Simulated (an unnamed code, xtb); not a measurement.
**Ligand exchange: C2H3Cl + ICl → C2H3I + Cl2**

Species: C2H3Cl `C=CCl`, singlet; ICl (iodine monochloride), singlet; C2H3I (vinyl iodide) `C=CI`, singlet; Cl2 (chlorine), singlet. The partners trade Cl for I: C–Cl and Cl–I bonds give way to C–I and Cl–Cl.

Shapes, held fixed at every level: PBE0-D4/def2-TZVP. Programs: unnamed code, xtb 6.7.1. The zero-point and thermal change to 298 K, harmonic and unscaled (PBE0-D4/def2-TZVP), is -1.4 kJ/mol.

(1) Estimate ΔH(298 K) of this reaction.

Answers

(1) The highest level, CCSD(T)/def2-TZVPP, gives ΔH(298 K) = +80.5 kJ/mol; the levels span +80.2 to +101.9. The column of differences is taken from that level and isn't an error. No measured value is set beside it here. For atoms past krypton def2 sets carry core potentials with scalar relativity. Correlated rows may include outer-core shells of I, which these sets cover unevenly. Core time is wall time times threads, on shared x86 and Arm servers, and rough.

| level | kind | ΔH(298 K) (kJ/mol) | less CCSD(T)/def2-TZVPP | core time (sum over the molecules) |
| --- | --- | --- | --- | --- |
| GFN2-xTB | semi-empirical | +81.8 | +1.3 | – |
| HF/def2-SVP | Hartree–Fock | +101.9 | +21.4 | – |
| SPW92/def2-TZVPP | LDA | +85.6 | +5.1 | 7.9 s |
| PBE-D4/def2-TZVPP | GGA | +84.4 | +3.9 | 11 s |
| r2SCAN-D4/def2-TZVPP | meta-GGA | +89.1 | +8.6 | 20 s |
| wB97X-V/def2-TZVPP | range-separated hybrid | +89.6 | +9.1 | 29 s |
| MP2/def2-TZVPP | perturbation theory | +80.2 | -0.3 | – |
| CCSD(T)/def2-SVP | coupled cluster or CI | +89.7 | +9.2 | 9.2 s |
| CCSD(T)/def2-TZVPP | coupled cluster or CI | +80.5 | 0.0 | 2 min |

Cost: 38 timed runs behind this, on 1 to 4 threads of various AMD EPYC, Arm Neoverse and Intel Xeon processors. Of these: PBE0-D4/def2-TZVP vibrational analysis in the unnamed code (4 runs, 2 to 6 atoms), 4.2 to 34 s each on 2 to 4 threads. Each time covers all that its run computed. The hosts were shared with other jobs. The unnamed code was a development build.
